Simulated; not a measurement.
Reactions of CH$_{6}$AsNO, SMILES `CN[AsH]O`.

Program: an electronic-structure code. Geometries: PBE0-D4/def2-TZVP. ΔE: electronic, gas phase. CBS: MP2 limit from def2 TZ/QZ plus the TZ coupled-cluster correction, frozen cores. This one scheme is used for every species. Functionals use def2-TZVPP. Triplets are unrestricted, without spin–orbit coupling. For As, Ge outer-core shells are correlated without core-valence functions, which leaves a few kJ/mol of doubt a bond. Scalar relativity is left out up to krypton. Each species was taken in one conformer, which may not be the lowest.

```
                                                          reaction  PBE0-D4 (eV)  ωB97X-V (eV)  ωB97M-V (eV)  HF/CBS(def2) (eV)  CCSD(T)/CBS(def2) (eV)
                     `CN[AsH]O` + `OB(O)S` → `COB(O)S` + `N[AsH]O`          0.14          0.11          0.12               0.07                    0.15
                               `CN[AsH]O` + CH₄ → `CN[AsH]C` + H₂O          0.40          0.47          0.46               0.47                    0.38
                             `CN[AsH]O` + NH₃ → `N[AsH]O` + CH₃NH₂          0.09          0.09          0.09               0.01                    0.13
                               `CN[AsH]O` + NH₃ → `CN[AsH]N` + H₂O          0.35          0.41          0.40               0.39                    0.35
         `CN[AsH]O` + `C[SiH2]C(O)F` → `C[SiH2][AsH]O` + `CNC(O)F`         -0.36         -0.26         -0.25              -0.29                   -0.24
`CN[AsH]O` + `N[CH2][GeH2][NH2]` → `CN[AsH]N` + `N[CH2][GeH2][OH]`          0.08          0.09          0.09               0.02                    0.09
                             `CN[AsH]O` + H₂O → `O[AsH]O` + CH₃NH₂          0.00         -0.04         -0.02              -0.12                    0.04
         `CN[AsH]O` + `N=C1O[SiH]1O` → `CO[SiH]1OC1=N` + `N[AsH]O`          0.21          0.17          0.18               0.10                    0.22
                        `CN[AsH]O` → `[CH2]` (triplet) + `N[AsH]O`          4.15          4.30          4.19               2.66                    4.18
           `CN[AsH]O` + `CB(N)[SiH3]` → `N[AsH]O` + `CNB(C)[SiH3]`          0.00          0.02          0.02               0.03                    0.02
```

Largest T1 diagnostic: 0.016, for `N=C1O[SiH]1O`.

Wall times of runs on species here (3 to 15 atoms): PBE0-D4/def2-TZVPP single point (21 runs), 0.2 to 5 s each on 2 to 4 threads; wB97X-V/def2-TZVPP single point (21 runs), 0.5 to 14 s each on 2 to 4 threads; PBE0-D4/def2-TZVP relaxation (21 runs), 0.8 s to 1.8 min each on 2 to 4 threads, plus one NVIDIA H100 GPU for one of the runs; CCSD(T)/def2-TZVPP single point (21 runs), 0.3 s to 17 min each on 2 to 4 threads, plus one NVIDIA H100 GPU for one of the runs. They ran on various AMD EPYC, Arm Neoverse and Intel Xeon processors (where recorded). Some hosts and some GPUs were shared, and the program was a development build.
